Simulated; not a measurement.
Reactions of C$_{3}$H$_{10}$GaN, SMILES `C[NH][Ga]([CH3])[CH3]`.

Isolated molecules relaxed with PBE0-D4/def2-TZVP; ΔE leaves out vibrations. CCSD(T)/CBS is the MP2 limit (def2-TZVPP, def2-QZVPP) plus CCSD(T) − MP2 in def2-TZVPP, frozen cores. This one scheme is used for every species, atoms too. For atomizations the MP2-based limit and the directly extrapolated one differ by several kJ/mol either way, and by 10 to 25 for some Ge, Se and Sn compounds, so smaller differences from it don't rank the levels. Functionals use def2-TZVPP. Open shells (•) are unrestricted, without spin–orbit coupling. Spin–orbit coupling would lower the free atoms: a little for C; clearly for Ga. Elements past krypton have def2 core potentials. Bonds to Ga, Sn, Zn are less sure, by a few kJ/mol each and by 10 to 20 or more in all where they break to atoms, as the def2 sets lack core-valence functions. Scalar relativity is left out up to krypton. Each species was taken in one conformer, which may not be the lowest.

```
                                                                         reaction  CCSD(T)/CBS(def2) (kJ/mol)
                   `C[NH][Ga]([CH3])[CH3]` + H–F → `[CH3][Ga]([CH3])[F]` + CH₃NH₂                           ?
            `C[NH][Ga]([CH3])[CH3]` → `[CH2]` (triplet) + `[CH3][Ga]([CH3])[NH2]`                           ?
`C[NH][Ga]([CH3])[CH3]` + `[F][Sn][SH]` → `C[S][Sn][F]` + `[CH3][Ga]([CH3])[NH2]`                         -29
                              `C[NH][Ga]([CH3])[CH3]` → `[CH3][GaH][CH3]` + `C=N`                         184
                           `C[NH][Ga]([CH3])[CH3]` + H₂ → `C[NH][GaH][CH3]` + CH₄                         -32
   `C[NH][Ga]([CH3])[CH3]` + `OB(S)O[SiH3]` → `COB(S)O[SiH3]` + `C[NH][GaH][CH3]`                          84
    `C[NH][Ga]([CH3])[CH3]` + `[NH2][ZnH]` → `[CH3][Zn][NH2]` + `C[NH][GaH][CH3]`                           6
                                `C[NH][Ga]([CH3])[CH3]` → 3 C• + Ga• + 10 H• + N•                        5393
       `C[NH][Ga]([CH3])[CH3]` + `O[SiH3]` → `[CH3][Ga]([CH3])[O][SiH3]` + CH₃NH₂                         -40
                 `C[NH][Ga]([CH3])[CH3]` + NH₃ → `[CH3][Ga]([CH3])[NH2]` + CH₃NH₂                           ?
```

Problem. Fill in the missing values. (Estimate.)

Solution. The program gave: `C[NH][Ga]([CH3])[CH3]` + H–F → `[CH3][Ga]([CH3])[F]` + CH₃NH₂: -50.0 kJ/mol; `C[NH][Ga]([CH3])[CH3]` → `[CH2]` (triplet) + `[CH3][Ga]([CH3])[NH2]`: +394.0 kJ/mol; `C[NH][Ga]([CH3])[CH3]` + NH₃ → `[CH3][Ga]([CH3])[NH2]` + CH₃NH₂: +2.7 kJ/mol.

Largest T1 diagnostic: 0.016, for `[F][Sn][SH]`.

Wall times of runs on species here (2 to 15 atoms): PBE0-D4/def2-TZVPP single point (20 runs), 0.05 to 4.6 s each on 2 to 4 threads, plus one NVIDIA H100 GPU for 3 of the runs; CCSD(T)/def2-TZVPP single point (18 runs), 0.1 s to 3.8 min each on 2 to 4 threads, plus one NVIDIA H100 GPU for 3 of the runs; MP2/def2-QZVPP single point (11 runs), 4.3 to 38 s each on 2 to 4 threads, plus one NVIDIA H100 GPU for 3 of the runs; PBE0-D4/def2-TZVP vibrational analysis (19 runs), 0.15 s to 3 min each on 2 to 4 threads, plus one NVIDIA H100 GPU for 2 of the runs. They ran on various AMD EPYC and Arm Neoverse processors (where recorded). Some hosts and some GPUs were shared, so the times are rough. The program was a development build.
